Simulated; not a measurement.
All-electron atom: Rf I in [Rn] 5f14 6d(up 1.75, down 0.25) 7s2 (fractional occupations, a model configuration).

Method: scalar-relativistic Kohn-Sham, PBE, spin-polarised, spherical densities, point nucleus; computed with a radial shooting solver on a logarithmic mesh with Libxc functionals.

Energy parts (hartree):
total: -38524.7996
kinetic: 48611.1307
electron-nucleus: -100578.8084
Hartree: 14036.3425
exchange-correlation: -593.4645

Orbitals (lengths in bohr, moments of r in powers of bohr; <r^-3> diverges for s and p1/2; r(90%) holds 90 % of the orbital's charge):
orbital,occ.,eigenvalue (hartree),<r^-3>,r(90%)
1s down,1,-5818.037,-,0.0211
1s up,1,-5818.037,-,0.0211
2s up,1,-1143.276,-,0.0739
2s down,1,-1143.276,-,0.0739
2p up,3,-896.9902,81830,0.0752
2p down,3,-896.9896,81830,0.0752
3s up,1,-299.5015,-,0.180
3s down,1,-299.5014,-,0.180
3p up,3,-233.0689,20860,0.194
3p down,3,-233.0688,20860,0.194
3d up,5,-186.9936,2028,0.184
3d down,5,-186.9933,2028,0.184
4s up,1,-81.62440,-,0.373
4s down,1,-81.62397,-,0.373
4p up,3,-60.09337,5845,0.414
4p down,3,-60.09298,5845,0.414
4d up,5,-42.53039,529.7,0.437
4d down,5,-42.52990,529.7,0.437
4f up,7,-25.23587,123.3,0.436
4f down,7,-25.23546,123.3,0.436
5s up,1,-19.33385,-,0.738
5s down,1,-19.33281,-,0.738
5p up,3,-12.35851,1561,0.851
5p down,3,-12.35776,1560,0.851
5d up,5,-6.22332,120.3,0.997
5d down,5,-6.22266,120.3,0.997
6s up,1,-2.85424,-,1.62
6s down,1,-2.84650,-,1.61
6p up,3,-1.23236,238.4,2.12
6p down,3,-1.21479,241.3,2.11
5f up,7,-0.64054,16.29,1.49
5f down,7,-0.63608,16.37,1.48
7s up,1,-0.22638,-,4.79
7s down,1,-0.20011,-,4.91
6d up,1.75,-0.08893,5.696,4.59
6d down,0.25,-0.06246,5.545,4.85

The highest occupied level is 6d down at -1.699 eV. The density falls to 0.001 e/bohr^3 at r = 4.97 bohr. Summed over all electrons, <r^2> = 88.33 bohr^2, which gives a Langevin (diamagnetic) susceptibility term of -70 x 10^-6 cm^3/mol. Spin moment in Bohr magnetons: 1.5.

The run behind this took 0.42 s (wall time) on one thread (processor not recorded).
